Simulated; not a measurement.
Md I, 101 electrons, occupied as [Hg] 5f13 6p4 7s2 7p2 (not the ground configuration). All-electron calculation, scalar-relativistic Kohn-Sham, LDA (Slater exchange, Perdew-Wang correlation), spin-polarised, spherical densities, point nucleus; open shells are filled with parallel spins first (spin-orbit coupling, left out, can overturn this in heavy ions). Program: a radial shooting solver on a logarithmic mesh with Libxc functionals. Some entries of the table are withheld. Estimate them.

orbital  occ.  eigenvalue (Ry)  <r> (bohr)
1s up       1        -10774.78     0.01177
1s down     1        -10774.77     0.01177
2s up       1        -2091.231     0.04941
2s down     1        -2091.225     0.04941
2p up       3        -1668.552     0.04752
2p down     3        -1668.544     0.04752
3s up       1        -543.6119      0.1279
3s down     1        -543.5967      0.1279
3p up       3        -428.9199      0.1347
3p down     3        -428.9038      0.1347
3d up       5        -344.5131      0.1231
3d down     5        -344.4991      0.1231
4s up       1        -146.1441      0.2745
4s down     1        -146.1290      0.2745
4p up       3        -108.8952      0.3005
4p down     3        -108.8801      0.3005
4d up       5        -76.75649      0.3104
4d down     5        -76.74023      0.3104
4f up       7        -44.43379      0.2996
4f down     7        -44.41487      0.2996
5s up       1        -34.35832      0.5549
5s down     1        -34.31192      0.5548
5p up       3        -22.35482      0.6322
5p down     3        -22.30063      0.6319
5d up       5        -11.29692      0.7302
5d down     5        -11.23067      0.7291
6s up       1         -5.48950       1.215
6s down     1         -5.36244       1.214
6p up       3         -2.69543       1.529
6p down     1         -2.56521       1.534
5f up       7         -1.29553       1.048
5f down     6         -1.19718       1.043
7s up       1         -0.65074         (1)
7s down     1         -0.57678         (2)
6d up       0         -0.50050         (3)
6d down     0         -0.40509         (4)
7p up       2         -0.23307       4.531
7p down     0         -0.17050       4.759

Answer. 
(1) 7s up <r> (bohr): 3.143
(2) 7s down <r> (bohr): 3.167
(3) 6d up <r> (bohr): 2.456
(4) 6d down <r> (bohr): 2.512

The run behind this took 0.46 s on one thread (processor not recorded).
